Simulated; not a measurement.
Reactions of Cl2H4O2Si2, SMILES `O[SiH2][Si](O)(Cl)Cl`.

Program: an electronic-structure code. Geometries: PBE0-D4/def2-TZVP. ΔE: electronic, gas phase. CBS: MP2 limit from def2 TZ/QZ plus the TZ coupled-cluster correction, frozen cores. This one scheme is used for every species. For Ga outer-core shells are correlated without core-valence functions, which leaves a few kJ/mol of doubt a bond. Scalar relativity is left out up to krypton. Each species was taken in one conformer, which may not be the lowest. Close contacts that the SMILES don't draw, and that count in the energies: Ga···O 2.24 Å in `O[SiH2][CH2][GaH2]`.

Task: Order these by ΔE at CCSD(T)/CBS, lowest first. (An estimate is asked.)
A. `O[SiH2][Si](O)(Cl)Cl` + `C=C[CH2][GaH2]` → `O[SiH2][CH2][GaH2]` + `C=C[Si](O)(Cl)Cl`
B. `O[SiH2][Si](O)(Cl)Cl` + HCl → `O[Si](Cl)(Cl)Cl` + `O[SiH3]`
C. `O[SiH2][Si](O)(Cl)Cl` + H₂ → `O[SiH2][SiH](Cl)Cl` + H₂O
D. `O[SiH2][Si](O)(Cl)Cl` + `[SiH3]O[SiH2]S` → `O[Si](Cl)(Cl)O[SiH3]` + `O[SiH2][SiH2]S`
E. `O[SiH2][Si](O)(Cl)Cl` + H₂ → `O[SiH](Cl)Cl` + `O[SiH3]`
F. `O[SiH2][Si](O)(Cl)Cl` + H₂ → `O[Si]([SiH3])(Cl)Cl` + H₂O
G. `O[SiH2][Si](O)(Cl)Cl` + H–F → `O[Si](F)(Cl)Cl` + `O[SiH3]`
H. `O[SiH2][Si](O)(Cl)Cl` → `O[Si](O)(Cl)Cl` + `[SiH2]`

Result: G (-148.1 kJ/mol), B (-98.4 kJ/mol), A (-85.6 kJ/mol), E (-26.7 kJ/mol), D (-16.3 kJ/mol), F (+56.3 kJ/mol), C (+86.4 kJ/mol), H (+203.9 kJ/mol).

Largest T1 diagnostic: 0.014, for `[SiH2]`.

Wall-clock times of runs on species here: PBE0-D4/def2-TZVP vibrational analysis (16 runs), 0.15 s to 2.7 min each. They ran on 2 to 4 threads of various AMD EPYC, Arm Neoverse and Intel Xeon processors (where recorded), plus one NVIDIA H100 GPU for 2 of the runs. Some shared hosts and GPUs; development build.
